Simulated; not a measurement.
Mc I, 115 electrons, occupied as [Rn] 5f14 6d9 7s2 7p4 (a chosen configuration; the ground configuration is not known). All-electron calculation, Dirac Kohn-Sham, SOGGA, spin-unpolarised, spherical densities, finite nucleus; open shells fill j = l - 1/2 first; Fermi nuclear charge, rms radius 6.1 fm (estimated from 0.836 A^(1/3) + 0.57 fm). Program: a radial shooting solver on a logarithmic mesh with Libxc functionals.

Normalised radial functions P(r) = r R(r) (large component), r in bohr:

```
   r/bohr * 6d3/2, o 6d5/2 (the largest magnitude, 0.988, reaches the edge; | marks zero, & curves that meet)
 0.001873                             &
 0.002579                             &
 0.003581                             &
 0.004931                             &
 0.006845                             &
 0.009427                             &
  0.01309                             |&
  0.01802                             |o*
  0.02502                             | o*
  0.03445                             |   o*
  0.04744                             |     o*
  0.06586                             |      &
   0.0907                             |   *o
   0.1259                          *o |
   0.1734                    *o       |
   0.2407                      o*     |
   0.3315                             |    o *
   0.4601                             |            o*
   0.6337                             | * o
   0.8727           *  o              |
    1.211  *o                         |
    1.668       o*                    |
    2.316                 o *         |
    3.189                         o*  |
    4.427                            &|
    6.097                             &
    8.464                             &
    11.66                             &
```

6d3/2: eigenvalue -26.310 eV, 3 radial nodes at r = 0.111, 0.282, 0.653 bohr, <r> = 1.40 bohr, 90 % of the charge inside 2.06 bohr. 6d5/2: eigenvalue -21.208 eV, 3 radial nodes at r = 0.117, 0.295, 0.684 bohr, <r> = 1.50 bohr, 90 % of the charge inside 2.21 bohr.

Time and hardware: the calculation behind this took 0.25 s on one thread (processor not recorded).
